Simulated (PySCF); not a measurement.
PySCF job for CH5FOSi2, SMILES F[Si@H]1CO[SiH2]1, PBE/def2-TZVP. The structure is a stationary point at B3LYP-D3(BJ)/def2-SVP. The structure was generated by enumeration; whether it is a known compound was not checked.

```python
import numpy as np
from pyscf import gto, scf, dft, lo
from pyscf.data import radii
from pyscf.prop.polarizability import rks as pol

mol = gto.M(
    atom='''
    F    -1.44357444    1.58309295   -0.73961124
    Si   -0.69861348    0.63127940    0.36054687
    C    -0.76502255   -1.25469024   -0.02396110
    O     0.65308549   -1.54597577   -0.02639928
    Si    1.50903370   -0.07646331    0.04430919
    H    -1.22002820    1.04677837    1.69399242
    H    -1.27358653   -1.87907928    0.73114514
    H    -1.21429286   -1.48540459   -1.00695868
    H     2.21253927    0.26384547   -1.22666050
    H     2.50710655   -0.06545406    1.15195904
    ''',
    basis='def2-TZVP',
    charge=0,
    spin=0,
    max_memory=1600,
    verbose=4,
)
mf = dft.RKS(mol, xc='pbe').density_fit(auxbasis='def2-universal-jkfit')
mf.grids.level = 3
mf.conv_tol = 1e-10
mf.max_cycle = 100
mf.kernel()
mf.analyze()

# [left out here: the lines that compute and print the populations, bond orders, multipoles and polarizability]
```

Program output:

```
PySCF version 2.14.0

[INPUT] verbose = 4
[INPUT] num. atoms = 10
[INPUT] num. electrons = 56
[INPUT] charge = 0
[INPUT] spin (= nelec alpha-beta = 2S) = 0
[INPUT] symmetry False subgroup None
[INPUT] Mole.unit = angstrom
[INPUT] Symbol           X                Y                Z      unit          X                Y                Z       unit  Magmom
[INPUT]  1 F     -1.443574440000   1.583092950000  -0.739611240000 AA   -2.727960332022   2.991612105230  -1.397662682250 Bohr   0.0
[INPUT]  2 Si    -0.698613480000   0.631279400000   0.360546870000 AA   -1.320188144129   1.192945174080   0.681334839369 Bohr   0.0
[INPUT]  3 C     -0.765022550000  -1.254690240000  -0.023961100000 AA   -1.445683098616  -2.371020924765  -0.045279916643 Bohr   0.0
[INPUT]  4 O      0.653085490000  -1.545975770000  -0.026399280000 AA    1.234152712027  -2.921470800514  -0.049887409086 Bohr   0.0
[INPUT]  5 Si     1.509033700000  -0.076463310000   0.044309190000 AA    2.851660405739  -0.144494714478   0.083732233901 Bohr   0.0
[INPUT]  6 H     -1.220028200000   1.046778370000   1.693992420000 AA   -2.305519162246   1.978124432419   3.201181730889 Bohr   0.0
[INPUT]  7 H     -1.273586530000  -1.879079280000   0.731145140000 AA   -2.406729737635  -3.550945205545   1.381664071907 Bohr   0.0
[INPUT]  8 H     -1.214292860000  -1.485404590000  -1.006958680000 AA   -2.294680940415  -2.807007859272  -1.902876123954 Bohr   0.0
[INPUT]  9 H      2.212539270000   0.263845470000  -1.226660500000 AA    4.181093260145   0.498595677507  -2.318052392822 Bohr   0.0
[INPUT] 10 H      2.507106550000  -0.065454060000   1.151959040000 AA    4.737744744603  -0.123690247141   2.176887092317 Bohr   0.0

nuclear repulsion = 296.620577309124
number of shells = 79
number of NR pGTOs = 304
number of NR cGTOs = 197
basis = def2-TZVP
ecp = {}


[settings echo left out]
init E= -795.06593570794
  HOMO = -0.281049922996757  LUMO = -0.0915285473113276  gap/eV = 5.15714
cycle= 1 E= -794.647009345912  delta_E= 0.419  |g|= 0.958  |ddm|= 2.52
  HOMO = -0.089319275554377  LUMO = -0.0419844589903537  gap/eV = 1.28805
cycle= 2 E= -793.037699870191  delta_E= 1.61  |g|= 2.86  |ddm|= 3.12
  HOMO = -0.228180896097373  LUMO = -0.0539627124455035  gap/eV = 4.74072
cycle= 3 E= -794.781329790446  delta_E= -1.74  |g|= 0.377  |ddm|= 2.77
  HOMO = -0.232301953439937  LUMO = -0.0586707928913772  gap/eV = 4.72474
cycle= 4 E= -794.796940780422  delta_E= -0.0156  |g|= 0.28  |ddm|= 0.413
  HOMO = -0.24321765971848  LUMO = -0.0632780580299761  gap/eV = 4.89641
cycle= 5 E= -794.808879619668  delta_E= -0.0119  |g|= 0.0486  |ddm|= 0.164
  HOMO = -0.24105126387909  LUMO = -0.0595207537371689  gap/eV = 4.93970
cycle= 6 E= -794.809358446161  delta_E= -0.000479  |g|= 0.0171  |ddm|= 0.0411
  HOMO = -0.242059166844105  LUMO = -0.0600744458080348  gap/eV = 4.95206
cycle= 7 E= -794.809432201172  delta_E= -7.38e-05  |g|= 0.00494  |ddm|= 0.0157
  HOMO = -0.242266024569468  LUMO = -0.0602161325692926  gap/eV = 4.95383
cycle= 8 E= -794.809436765725  delta_E= -4.56e-06  |g|= 0.00145  |ddm|= 0.00378
  HOMO = -0.24227634456733  LUMO = -0.060148016653637  gap/eV = 4.95596
cycle= 9 E= -794.809437347149  delta_E= -5.81e-07  |g|= 0.000268  |ddm|= 0.00151
  HOMO = -0.242307606055865  LUMO = -0.0601660481182622  gap/eV = 4.95632
cycle= 10 E= -794.809437364179  delta_E= -1.7e-08  |g|= 7.67e-05  |ddm|= 0.000364
  HOMO = -0.242301803069931  LUMO = -0.0601631436773399  gap/eV = 4.95625
cycle= 11 E= -794.809437365926  delta_E= -1.75e-09  |g|= 2.22e-05  |ddm|= 0.000106
  HOMO = -0.242300285199056  LUMO = -0.0601623097293387  gap/eV = 4.95623
cycle= 12 E= -794.809437366068  delta_E= -1.42e-10  |g|= 5.47e-06  |ddm|= 2.97e-05
  HOMO = -0.242300433126639  LUMO = -0.06016222226357  gap/eV = 4.95623
cycle= 13 E= -794.809437366071  delta_E= -3.18e-12  |g|= 2.76e-06  |ddm|= 7.15e-06
  HOMO = -0.242300404631594  LUMO = -0.0601623888213672  gap/eV = 4.95623
Extra cycle  E= -794.80943736607  delta_E= 1.14e-12  |g|= 5.56e-06  |ddm|= 4.92e-06
converged SCF energy = -794.80943736607
**** SCF Summaries ****
Total Energy =                        -794.809437366069574
Nuclear Repulsion Energy =             296.620577309123860
One-electron Energy =                -1690.986759024194043
Two-electron Energy =                  599.556744349000496
Two-electron Coulomb Energy =          667.272418443580591
DFT Exchange-Correlation Energy =      -67.715674094580081
HOMO-LUMO gap [eV] =                     4.956227857128952
**** MO energy ****
MO #1   energy= -65.4383006525819  occ= 2
MO #2   energy= -65.4239998689005  occ= 2
MO #3   energy= -24.2501098740504  occ= 2
MO #4   energy= -18.7608019615247  occ= 2
MO #5   energy= -9.9355103347509   occ= 2
MO #6   energy= -5.0819273073591   occ= 2
MO #7   energy= -5.06941130236521  occ= 2
MO #8   energy= -3.49406366580412  occ= 2
MO #9   energy= -3.49168003213641  occ= 2
MO #10  energy= -3.49008044513725  occ= 2
MO #11  energy= -3.48155676540949  occ= 2
MO #12  energy= -3.47834338218011  occ= 2
[...]
pop of  0 F 4dyz          0.00042
pop of  0 F 4dz^2         0.00020
pop of  0 F 4dxz          0.00032
pop of  0 F 4dx2-y2       0.00015
pop of  0 F 4f-3          0.00002
pop of  0 F 4f-2          0.00008
pop of  0 F 4f-1          0.00005
pop of  0 F 4f+0          0.00003
pop of  0 F 4f+1          0.00003
pop of  0 F 4f+2          0.00004
pop of  0 F 4f+3          0.00002
pop of  1 Si 1s           1.99998
pop of  1 Si 2s           1.99957
pop of  1 Si 3s           1.09507
pop of  1 Si 4s           0.00587
pop of  1 Si 5s           0.00043
pop of  1 Si 2px          1.99979
pop of  1 Si 2py          1.99979
pop of  1 Si 2pz          1.99979
pop of  1 Si 3px          0.80241
pop of  1 Si 3py          0.60726
pop of  1 Si 3pz          0.63956
pop of  1 Si 4px          0.00934
pop of  1 Si 4py          0.00950
pop of  1 Si 4pz          0.01084
pop of  1 Si 5px          0.00049
pop of  1 Si 5py          0.00122
pop of  1 Si 5pz          0.00096
pop of  1 Si 6px          0.00007
pop of  1 Si 6py          0.00013
pop of  1 Si 6pz          0.00012
pop of  1 Si 3dxy         0.00661
pop of  1 Si 3dyz         0.00505
pop of  1 Si 3dz^2        0.01404
pop of  1 Si 3dxz         0.00511
pop of  1 Si 3dx2-y2      0.01581
pop of  1 Si 4dxy         0.00152
pop of  1 Si 4dyz         0.00300
pop of  1 Si 4dz^2        0.00210
pop of  1 Si 4dxz         0.00250
pop of  1 Si 4dx2-y2      0.00213
pop of  1 Si 4f-3         0.00086
pop of  1 Si 4f-2         0.00069
pop of  1 Si 4f-1         0.00074
pop of  1 Si 4f+0         0.00058
pop of  1 Si 4f+1         0.00057
pop of  1 Si 4f+2         0.00035
pop of  1 Si 4f+3         0.00084
pop of  2 C 1s            1.99986
pop of  2 C 2s            1.07061
pop of  2 C 3s            0.00308
pop of  2 C 4s            0.00213
pop of  2 C 5s            0.00024
pop of  2 C 2px           0.79992
pop of  2 C 2py           1.18903
pop of  2 C 2pz           1.15586
pop of  2 C 3px           0.00359
pop of  2 C 3py           0.00304
pop of  2 C 3pz           0.00301
pop of  2 C 4px           0.00074
pop of  2 C 4py           0.00087
pop of  2 C 4pz           0.00047
pop of  2 C 3dxy          0.00351
pop of  2 C 3dyz          0.00074
pop of  2 C 3dz^2         0.00182
pop of  2 C 3dxz          0.00387
pop of  2 C 3dx2-y2       0.00231
pop of  2 C 4dxy          0.00062
pop of  2 C 4dyz          0.00059
pop of  2 C 4dz^2         0.00041
pop of  2 C 4dxz          0.00011
pop of  2 C 4dx2-y2       0.00013
pop of  2 C 4f-3          0.00033
pop of  2 C 4f-2          0.00017
pop of  2 C 4f-1          0.00031
pop of  2 C 4f+0          0.00021
pop of  2 C 4f+1          0.00066
pop of  2 C 4f+2          0.00018
pop of  2 C 4f+3          0.00017
pop of  3 O 1s            1.99993
pop of  3 O 2s            1.66640
pop of  3 O 3s            0.00256
pop of  3 O 4s            0.00082
pop of  3 O 5s            0.00008
pop of  3 O 2px           1.32639
pop of  3 O 2py           1.72172
pop of  3 O 2pz           1.83602
pop of  3 O 3px           0.00287
pop of  3 O 3py           0.00391
pop of  3 O 3pz           0.00618
pop of  3 O 4px           0.00022
pop of  3 O 4py           0.00088
pop of  3 O 4pz           0.00022
pop of  3 O 3dxy          0.00283
pop of  3 O 3dyz          0.00265
pop of  3 O 3dz^2         0.00222
pop of  3 O 3dxz          0.00017
pop of  3 O 3dx2-y2       0.00285
pop of  3 O 4dxy          0.00030
pop of  3 O 4dyz          0.00037
pop of  3 O 4dz^2         0.00034
pop of  3 O 4dxz          0.00003
pop of  3 O 4dx2-y2       0.00029
pop of  3 O 4f-3          0.00005
pop of  3 O 4f-2          0.00002
pop of  3 O 4f-1          0.00013
pop of  3 O 4f+0          0.00014
pop of  3 O 4f+1          0.00014
pop of  3 O 4f+2          0.00001
pop of  3 O 4f+3          0.00018
pop of  4 Si 1s           1.99998
pop of  4 Si 2s           1.99957
pop of  4 Si 3s           1.10590
pop of  4 Si 4s           0.00539
pop of  4 Si 5s           0.00041
pop of  4 Si 2px          1.99979
pop of  4 Si 2py          1.99977
pop of  4 Si 2pz          1.99979
pop of  4 Si 3px          0.85596
pop of  4 Si 3py          0.51766
pop of  4 Si 3pz          0.88017
pop of  4 Si 4px          0.00838
pop of  4 Si 4py          0.00975
pop of  4 Si 4pz          0.00912
pop of  4 Si 5px          0.00046
pop of  4 Si 5py          0.00116
pop of  4 Si 5pz          0.00058
pop of  4 Si 6px          0.00008
pop of  4 Si 6py          0.00011
pop of  4 Si 6pz          0.00008
pop of  4 Si 3dxy         0.01137
pop of  4 Si 3dyz         0.01312
pop of  4 Si 3dz^2        0.00635
pop of  4 Si 3dxz         0.00885
pop of  4 Si 3dx2-y2      0.00728
pop of  4 Si 4dxy         0.00152
pop of  4 Si 4dyz         0.00057
pop of  4 Si 4dz^2        0.00092
pop of  4 Si 4dxz         0.00374
pop of  4 Si 4dx2-y2      0.00205
pop of  4 Si 4f-3         0.00063
pop of  4 Si 4f-2         0.00073
pop of  4 Si 4f-1         0.00017
pop of  4 Si 4f+0         0.00033
pop of  4 Si 4f+1         0.00124
pop of  4 Si 4f+2         0.00043
pop of  4 Si 4f+3         0.00046
pop of  5 H 1s            1.07748
pop of  5 H 2s            0.00396
pop of  5 H 3s            0.00090
pop of  5 H 2px           0.00065
pop of  5 H 2py           0.00050
pop of  5 H 2pz           0.00272
pop of  6 H 1s            0.86439
pop of  6 H 2s            0.00428
pop of  6 H 3s            0.00273
pop of  6 H 2px           0.00019
pop of  6 H 2py           0.00044
pop of  6 H 2pz           0.00041
pop of  7 H 1s            0.86759
pop of  7 H 2s            0.00436
pop of  7 H 3s            0.00277
pop of  7 H 2px           0.00018
pop of  7 H 2py           0.00025
pop of  7 H 2pz           0.00063
pop of  8 H 1s            1.07427
pop of  8 H 2s            0.00401
pop of  8 H 3s            0.00122
pop of  8 H 2px           0.00079
pop of  8 H 2py           0.00022
pop of  8 H 2pz           0.00299
pop of  9 H 1s            1.07081
pop of  9 H 2s            0.00388
pop of  9 H 3s            0.00102
pop of  9 H 2px           0.00160
pop of  9 H 2py           0.00015
pop of  9 H 2pz           0.00208
 [note: PySCF takes these on meta-Lowdin orbitals]
 ** Mulliken atomic charges  **
charge of    0F =     -0.47443
charge of    1Si =      0.75529
charge of    2C =     -0.24860
charge of    3O =     -0.58090
charge of    4Si =      0.54613
charge of    5H =     -0.08622
charge of    6H =      0.12757
charge of    7H =      0.12421
charge of    8H =     -0.08350
charge of    9H =     -0.07955
Dipole moment(X, Y, Z, Debye): -0.04210,  0.02557,  0.78227
Mulliken charges [-0.2899  0.3957 -0.1475 -0.3088  0.1993 -0.0296  0.1129  0.114  -0.0232
 -0.023 ] spin [0. 0. 0. 0. 0. 0. 0. 0. 0. 0.]
lowdin charges [-0.0056  0.1316 -0.4294  0.0492  0.1111 -0.0345  0.1226  0.1242 -0.0346
 -0.0345] spin [0. 0. 0. 0. 0. 0. 0. 0. 0. 0.]
meta_lowdin charges [-0.4744  0.7553 -0.2486 -0.5809  0.5461 -0.0862  0.1276  0.1242 -0.0835
 -0.0796] spin [0. 0. 0. 0. 0. 0. 0. 0. 0. 0.]
IAO charges [-0.5093  0.8771 -0.3511 -0.6264  0.6426 -0.118   0.1568  0.1529 -0.1144
 -0.1101] spin [0. 0. 0. 0. 0. 0. 0. 0. 0. 0.]
bond order F1-Si2: Mayer 1.107, Wiberg (Lowdin) 1.716
bond order Si2-C3: Mayer 0.939, Wiberg (Lowdin) 1.103
bond order Si2-O4: Mayer 0.047, Wiberg (Lowdin) 0.231
bond order C3-O4: Mayer 0.983, Wiberg (Lowdin) 1.441
bond order Si2-Si5: Mayer 0.942, Wiberg (Lowdin) 1.041
bond order C3-Si5: Mayer 0.045, Wiberg (Lowdin) 0.335
bond order O4-Si5: Mayer 1.129, Wiberg (Lowdin) 1.480
bond order Si2-H6: Mayer 0.893, Wiberg (Lowdin) 0.919
bond order C3-H7: Mayer 0.928, Wiberg (Lowdin) 0.894
bond order C3-H8: Mayer 0.928, Wiberg (Lowdin) 0.892
bond order Si5-H9: Mayer 0.903, Wiberg (Lowdin) 0.945
bond order Si5-H10: Mayer 0.909, Wiberg (Lowdin) 0.947
dipole / D [-0.0421  0.0256  0.7823] traceless quadrupole (Buckingham) / D A [[ 2.1734  6.3345 -1.5597]
 [ 6.3345 -3.4666  1.9531]
 [-1.5597  1.9531  1.2932]]
ESP charges [-0.2377  0.3524 -0.1194 -0.2826  0.2079 -0.0601  0.0931  0.1102 -0.0266
 -0.037 ]
Isotropic polarizability 67.8568766564
Polarizability anisotropy 18.3505293304
 [note: both in bohr^3. PySCF takes this anisotropy from the diagonal elements alone; the off-diagonal ones (xy -1.50, xz -2.99, yz 2.22) are not zero in this frame, so the rotation-invariant anisotropy is larger]
```

The calculation finished and met its thresholds.

Cost: roughly 120 core-seconds.
